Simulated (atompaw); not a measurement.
# Cutoff test, oxygen (O), PAW (atompaw)

O (Z = 8), PAW, made with atompaw 4.2.0.5 (PBE, scalar-relativistic). Core [He], reference 2s2 2p4. Waves: 2s (bound): rc 1.05 bohr; 2s channel at -0.45 Ry: rc 1.05 bohr; 2p (bound): rc 1.05 bohr; 2p channel at 2.85 Ry: rc 1.05 bohr. Local part: vpsmatchnc scheme with l = 2 at 0 Ry, radius 0.70 bohr. Core correction: smooth core density matched at 0.90 bohr. Augmentation charge: sinc compensation charge, radius 0.80 bohr; PAW radius 1.05 bohr; waves and projectors: custom rrkj gramschmidtortho.

The pseudo-atom Hamiltonian at the reference potential is diagonalised in spherical Bessel functions j_l(qr) that vanish at 20 bohr, with q² up to the cutoff. All-electron valence levels (Ry): 2s -1.7611, 2p -0.6637.

How do the lowest levels (Ry) of each channel move with the cutoff, and are there ghosts?

```tsv
cutoff (Ry)	s #1	s #2	p #1	p #2	d #1	f #1	f #2	Σ f·Δε (mRy)
8	-1.6470	-0.0093	-0.0685	0.0529	0.0789	0.1203	0.2623	2609.6
12	-1.7265	-0.0115	-0.1565	0.0475	0.0789	0.1203	0.2623	2098.9
18	-1.7542	-0.0122	-0.3002	0.0436	0.0789	0.1203	0.2623	1468.6
25	-1.7590	-0.0123	-0.4521	0.0414	0.0789	0.1203	0.2623	851.3
35	-1.7606	-0.0123	-0.5888	0.0399	0.0789	0.1203	0.2623	301.2
40	-1.7609	-0.0123	-0.6166	0.0397	0.0789	0.1203	0.2623	189.7
50	-1.7611	-0.0123	-0.6528	0.0394	0.0789	0.1203	0.2623	44.3
60	-1.7612	-0.0124	-0.6614	0.0393	0.0789	0.1203	0.2623	9.7
80	-1.7612	-0.0124	-0.6635	0.0393	0.0789	0.1203	0.2623	1.2
100	-1.7612	-0.0124	-0.6636	0.0393	0.0789	0.1203	0.2623	0.8
120	-1.7612	-0.0124	-0.6637	0.0393	0.0789	0.1203	0.2623	0.3
400	-1.7612	-0.0124	-0.6638	0.0393	0.0789	0.1203	0.2623	0.0
```

Result: no extra level below or beside the all-electron valence levels (s, p, d, f tested); 10 mRy is reached at 60 Ry and 1 mRy at 100 Ry.

Timing: the atompaw run behind this needed 1.1 s of wall time on one thread (processor not recorded).
